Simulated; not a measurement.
Reactions of `[SiH3][PH][GaH][SiH3]`.

Isolated molecules relaxed with PBE0-D4/def2-TZVP; ΔE leaves out vibrations. CBS: MP2 limit from def2 TZ/QZ plus the TZ coupled-cluster correction, frozen cores. This one scheme is used for every species. DFT in def2-TZVPP. def2 core potentials past Kr. For Ga, Sb outer-core shells are correlated without core-valence functions, which leaves a few kJ/mol of doubt a bond. Scalar relativity is left out up to krypton. One conformer a species, not always the lowest.

```
                                                                              reaction  ωB97X-V (kJ/mol)  PBE-D4 (kJ/mol)
        `[SiH3][PH][GaH][SiH3]` + `[NH2][SbH2]` → `[SiH3]P[NH][SbH2]` + `[SiH3][GaH2]`                89              100
`[SiH3][PH][GaH][SiH3]` + `[SiH3][O][SbH2]` → `[SiH3][GaH][O][SbH2]` + `[SiH3]P[SiH3]`                51               42
                `[SiH3][PH][GaH][SiH3]` + silanol → `[SiH3][O][GaH][SiH3]` + `[SiH3]P`               -27              -11
                     `[SiH3][PH][GaH][SiH3]` + `C=O` → `O=[CH][GaH][SiH3]` + `[SiH3]P`                83               84
                        `[SiH3][PH][GaH][SiH3]` + `BS` → `B[S][GaH][SiH3]` + `[SiH3]P`               -26              -18
                           `[SiH3][PH][GaH][SiH3]` + H₂O → `OP[SiH3]` + `[SiH3][GaH2]`                89              105
                          `[SiH3][PH][GaH][SiH3]` + H–F → `[F][GaH][SiH3]` + `[SiH3]P`               -46              -28
                  `[SiH3][PH][GaH][SiH3]` + silanol → `O[SiH2][GaH][SiH3]` + `[SiH3]P`                56               51
                       `[SiH3][PH][GaH][SiH3]` + `C=N` → `[SiH3][GaH2]` + `C=NP[SiH3]`                95               97
        `[SiH3][PH][GaH][SiH3]` + `FC[SiH2]F` → `F[SiH2]P[SiH3]` + `F[CH2][GaH][SiH3]`                48               47
```

(1) Give the CCSD(T)/CBS values in the same order. (Estimate.)

Largest T1 diagnostic: 0.017, for `O=[CH][GaH][SiH3]`.

Results:

(1) The calculation gave: 99, 54, -19, 91, -24, 109, -26, 62, 106, 51 kJ/mol.

Wall times of runs on species here (2 to 12 atoms): PBE-D4/def2-TZVPP single point (24 runs), 0.2 to 17 s each on 2 to 4 threads; wB97X-V/def2-TZVPP single point (24 runs), 0.4 to 40 s each on 2 to 4 threads; PBE0-D4/def2-TZVP relaxation (24 runs), 0.76 s to 3.7 min each on 2 to 4 threads, plus one NVIDIA H100 GPU for one of the runs; PBE0-D4/def2-TZVP vibrational analysis (23 runs), 0.8 s to 5.7 min each on 2 to 4 threads, plus one NVIDIA H100 GPU for one of the runs. They ran on various AMD EPYC, Arm Neoverse and Intel Xeon processors (where recorded). Some hosts and some GPUs were shared, and the program was a development build.
